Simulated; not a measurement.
Basis-set series for `OB(O)CF`. The species carries charge 0 and has multiplicity 1. Geometry: relaxed with PBE0-D4/def2-TZVP. It is one conformer, not always the lowest.

```xyz
9

O     0.602   -0.936    1.095
B     0.230   -0.271   -0.030
O     0.663   -0.552   -1.294
C    -0.787    0.933    0.086
F    -1.194    1.181    1.386
H     1.221   -1.658    0.969
H     1.280   -1.282   -1.378
H    -0.336    1.850   -0.314
H    -1.679    0.736   -0.521
```

```tsv
functional	basis	functions	energy (Eh)	HOMO (eV)	LUMO (eV)
PBE0-D4	def2-SVP	90	-315.18080	-8.50	0.88
PBE0-D4	def2-QZVPP	405	-315.57754	-8.89	-0.25
ωB97M-V	def2-SVP	90	-315.40871	-10.89	2.50
ωB97M-V	def2-QZVPP	405	-315.81402	-11.30	0.87
```

(1) Give the rows for def2-TZVPP. (Best estimate.)

## Answers

(1) Computed: 
```tsv
functional	basis	functions	energy (Eh)	HOMO (eV)	LUMO (eV)
PBE0-D4	def2-TZVPP	211	-315.55977	-8.84	0.14
ωB97M-V	def2-TZVPP	211	-315.79701	-11.24	1.51
```

Positive LUMOs are unbound and depend on the basis.

Wall-clock times of runs on this molecule (9 atoms): PBE0-D4/def2-SVP single point, 1.1 s; PBE0-D4/def2-TZVP vibrational analysis, 2.3 min. They ran on 2 threads of Arm Neoverse V1. The hosts were shared, so the times are rough. The program was a development build.
